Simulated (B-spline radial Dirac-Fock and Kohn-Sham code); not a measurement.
**The Ni-like isoelectronic sequence (28 electrons), Z = 102 to 110**

Model: relaxed Dirac-Fock hole states (ΔSCF) with Breit and QED corrections and a finite nucleus. Program: a radial finite-basis atomic code. Binding energies in eV, tabulated ground configurations ([Ar] 3d10 throughout). Correlation energy is missing from these numbers.

| ion | 1s | 2p1/2 | 3p3/2 | 3d3/2 | outermost level | NIST ionisation energy |
| --- | --- | --- | --- | --- | --- | --- |
| No⁷⁴⁺ | 154604.0 | 33537.1 | 10582.4 | 9984.4 | 9676.1 (3d5/2) | 9680 ± 90 |
| Lr⁷⁵⁺ | 158485.9 | 34505.2 | 10850.3 | 10244.1 | 9921.4 (3d5/2) | 9920 ± 100 |
| Rf⁷⁶⁺ | 162454.9 | 35498.2 | 11121.7 | 10507.4 | 10169.8 (3d5/2) | 10170 ± 110 |
| Db⁷⁷⁺ | 166508.5 | 36517.0 | 11396.8 | 10774.2 | 10421.2 (3d5/2) | 10420 ± 120 |
| Sg⁷⁸⁺ | ? | ? | ? | ? | ? | ? |
| Bh⁷⁹⁺ | 174880.1 | 38636.0 | 11958.0 | 11318.8 | 10933.3 (3d5/2) | 10930 ± 140 |
| Hs⁸⁰⁺ | 179206.9 | 39738.7 | 12244.0 | 11596.6 | 11193.9 (3d5/2) | 11200 ± 150 |
| Mt⁸¹⁺ | 183616.8 | 40871.4 | 12533.9 | 11878.0 | 11457.7 (3d5/2) | 11460 ± 160 |
| Ds⁸²⁺ | 188128.4 | 42035.8 | 12827.4 | 12163.1 | 11724.5 (3d5/2) | 11730 ± 170 |

Q: Fill in the row of Sg⁷⁸⁺.

A: 1s 170649.4, 2p1/2 37562.5, 3p3/2 11675.5, 3d3/2 11044.7, outermost 10675.7 (3d5/2), NIST 10680 ± 120 eV.

NIST's values are for the lowest levels; a dash marks a value that is missing or belongs to another shell. Their kind here: theoretical. 

Values without a named source are computed, but for edge energies of neutral atoms, which are taken from tables.
